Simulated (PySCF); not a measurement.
Run record: geometry optimisation, `C[PH](C)->[In]([Cl])([Cl])[Cl]` (In(PMe2H)Cl3).

Method: PBE0-D3(BJ)/def2-SVP geometry optimisation, gas phase, def2 core potentials past Kr (PySCF 2.14.0). Start geometry: GFN2-xTB. The input is one job of a driver script: a line of settings, then coordinates in Å.

Input:
```
{"job": {"xc": "PBE0", "basis": "def2-SVP", "d3": "d3bj", "grid": 1, "maxiter": 30, "shake": 0.03, "kind": "geom"}, "charge": 0, "multiplicity": 1}
In    -0.597060    -0.097620    -2.301360
P     -0.557290    -0.043970     0.428070
C      0.424140    -1.430330     0.991680
C      0.468460     1.455990     0.983820
H     -1.592230    -0.084680     1.328930
H     -0.066320    -2.342860     0.852690
H      0.757700    -1.315460     2.074220
H      1.446810    -1.430760     0.410010
H      1.272380     1.555520     0.455790
H     -0.253990     2.325980     0.854720
H      0.598030     1.362730     2.077380
Cl     1.677330    -0.007380    -2.468040
Cl    -1.820330     1.994850    -2.816420
Cl    -1.777050    -1.985830    -2.828270
```

Output:
```
step   0  E = -1991.40014517  max force = 0.155215
step   1  E = -1991.43442669  max force = 0.016417
step   2  E = -1991.43626764  max force = 0.005052
step   3  E = -1991.43696131  max force = 0.004727
step   4  E = -1991.43709179  max force = 0.004272
step   5  E = -1991.43713892  max force = 0.002033
step   6  E = -1991.43719492  max force = 0.002085
step   7  E = -1991.43724500  max force = 0.001322
step   8  E = -1991.43727426  max force = 0.000922
step   9  E = -1991.43729726  max force = 0.000370
step  10  E = -1991.43732606  max force = 0.000287
step  11  E = -1991.43733532  max force = 0.000870
step  12  E = -1991.43723181  max force = 0.001430
step  13  E = -1991.43730964  max force = 0.001033
step  14  E = -1991.43733341  max force = 0.000790
step  15  E = -1991.43733835  max force = 0.000490
step  16  E = -1991.43733846  max force = 0.000474
step  17  E = -1991.43733857  max force = 0.000455
step  18  E = -1991.43733888  max force = 0.000439
optimisation converged
```

Energies in Eh; «max force» is the largest Cartesian gradient component in Eh/bohr.

Question: Give the first gradient maximum in eV/Å.

Answer: With 1 Eh/bohr = 51.422 eV/Å, 7.981 eV/Å.

Main results: final energy -1991.43734 Eh after 18 steps; dipole 7.82 D.

Question: Where do the atoms end?

Answer: 0.115 Å rms from the input after alignment:
```
atom  x, y, z in Å
In1   -1.0872   -0.1025   -1.9974
P2    -0.3981   -0.0303    0.5295
C3     0.7097   -1.4171    0.9275
C4     0.5282    1.5067    0.8267
H5    -1.3877   -0.0582    1.5429
H6     0.1518   -2.3595    0.8299
H7     1.1278   -1.3328    1.9405
H8     1.5165   -1.4132    0.1794
H9     1.3513    1.5335    0.0969
H10   -0.1334    2.3627    0.6304
H11    0.9268    1.5604    1.8494
Cl12   1.1999   -0.1010   -2.6499
Cl13  -2.2572    1.9083   -2.3265
Cl14  -2.2679   -2.1010   -2.3363
```

Hardware: Arm Neoverse V2, one thread, no GPU, shared host with 192 logical CPUs at a one-minute load of 52. Cost: 4.5 min of wall time, 0.70 GiB resident at most.
Labels such as C1 count atoms from 1, the log's own numbers from 0.
